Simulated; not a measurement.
Kinetic energies: the exact non-interacting value of the Kohn-Sham orbitals and orbital-free approximations, as 100 (|E| - |E exact|)/|E exact|, negative where the magnitude is too small. Species: Sr [Kr] 5s2; Ra [Rn] 7s2; Rg [Rn] 5f14 6d10 7s1; Ra+ [Rn] 7s1; Ar [Ar]. All-electron calculation, non-relativistic Kohn-Sham, r2SCAN, spin-polarised, spherical densities, point nucleus; meta-GGA in the generalised Kohn-Sham scheme. Program: a radial shooting solver on a logarithmic mesh with Libxc functionals. Every spin shell is full or empty, so the densities are truly spherical. Functionals are evaluated on that one density, not self-consistently.

functional            Sr       Ra       Rg      Ra+       Ar
exact (hartree)  3131.71  23093.9  40075.5  23093.8  526.921
Thomas-Fermi       -5.75    -4.46    -4.14    -4.46    -7.02
von Weizsacker    -54.45   -65.71   -68.30   -65.71   -41.53
TF + vW           +39.80   +29.84   +27.56   +29.84   +51.45
TF + vW/9          -0.69    -0.65    -0.62    -0.65    -0.52
TF + vW/5          +3.36    +2.40    +2.20    +2.40    +4.67
LC94               +0.07    +0.05    +0.05    +0.05    +0.19
APBEK              +0.15    +0.07    +0.06    +0.07    +0.31
revAPBEK           +0.35    +0.20    +0.17    +0.20    +0.65
Perdew 92          -0.68    -0.64    -0.61    -0.64    -0.51
Thakkar            -0.47    -0.78    -0.85    -0.78    -0.07
Pearson            -1.01    -0.79    -0.74    -0.79    -1.40
LKT               +21.37   +15.38   +14.09   +15.38   +29.18
PG1               +16.87   +11.98   +10.95   +11.98   +23.54
DePristo-Kress     -0.05    -0.18    -0.19    -0.18    +0.11
Ernzerhof          -0.36    -0.45    -0.44    -0.45    +0.04

Cost: 5 timed runs behind this took 0.13 to 0.4 s of wall time each (median 0.31 s), on one thread of AMD EPYC 7R43. The hosts were shared, so the times are rough.
